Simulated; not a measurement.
Reaction (formal exchange of groups at a Zn–F bond): `[BH2][Zn][F]` + `CC` → `[BH2][Zn][CH2]C` + H–F

Isolated molecules relaxed with PBE0-D4/def2-TZVP; ΔE leaves out vibrations. CCSD(T)/CBS is the MP2 limit (def2-TZVPP, def2-QZVPP) plus CCSD(T) − MP2 in def2-TZVPP, frozen cores. This one scheme is used for every species. Functionals use def2-TZVPP. B3LYP here is the variant with VWN-RPA as its local correlation; programs differ in this. Scalar relativity is left out up to krypton. One conformer a species, not always the lowest.

| level | ΔE (kJ/mol) | difference from CCSD(T)/CBS |
| --- | --- | --- |
| PBE-D4 | 132.9 | 0.2 |
| r2SCAN-D4 | 142.9 | 10.2 |
| PBE0-D4 | 130.7 | -2.0 |
| B3LYP-D4 | 142.5 | 9.8 |
| ωB97X-V | 142.0 | 9.3 |
| ωB97M-V | 136.5 | 3.8 |
| B2PLYP | 143.1 | 10.4 |
| PBE | 136.6 | 3.9 |
| r2SCAN | 143.9 | 11.2 |
| PBE0 | 134.0 | 1.3 |
| B3LYP | 148.4 | 15.7 |
| HF/def2-TZVPP | 160.9 | 28.2 |
| MP2/def2-TZVPP | 125.8 | -6.9 |
| SCS-MP2/def2-TZVPP | 134.1 | 1.4 |
| CCSD/def2-TZVPP | 133.0 | 0.3 |
| CCSD(T)/def2-TZVPP | 128.8 | -3.9 |
| HF/def2-QZVPP | 165.9 | 33.2 |
| MP2/def2-QZVPP | 129.7 | -3.0 |
| SCS-MP2/def2-QZVPP | 137.9 | 5.2 |
| HF/CBS(def2) | 166.6 | 33.9 |
| MP2/CBS(def2) | 129.6 | -3.1 |
| CCSD/CBS(def2) | 136.9 | 4.2 |
| CCSD(T)/CBS | 132.7 | 0 |

Largest T1 diagnostic among the species: 0.016.

The D4 term adds −6.0 kJ/mol with B3LYP and −3.3 kJ/mol with PBE0; it sums over pairs of atoms, weighted by their polarisabilities, and B3LYP, whose exchange is more repulsive, gets the larger term. In def2-TZVPP, CCSD(T) changes the Hartree–Fock value by −32.0 kJ/mol (the triples alone add −4.2 kJ/mol) and MP2 by −35.1 kJ/mol.

Wall times of runs on species here (2 to 11 atoms): PBE0-D4/def2-TZVPP single point (4 runs), 0.15 to 2.9 s each on 2 to 4 threads; B97M-V/def2-TZVPP single point (3 runs), 0.45 to 4.9 s each on 2 threads; wB97M-V/def2-TZVPP single point (4 runs), 0.55 to 11 s each on 2 to 4 threads; CCSD(T)/def2-QZVPP single point (2 runs), 0.75 s to 4.8 min each on 2 threads. The processor was Arm Neoverse V2 (where recorded). Some hosts were shared with other jobs. The program was a development build.
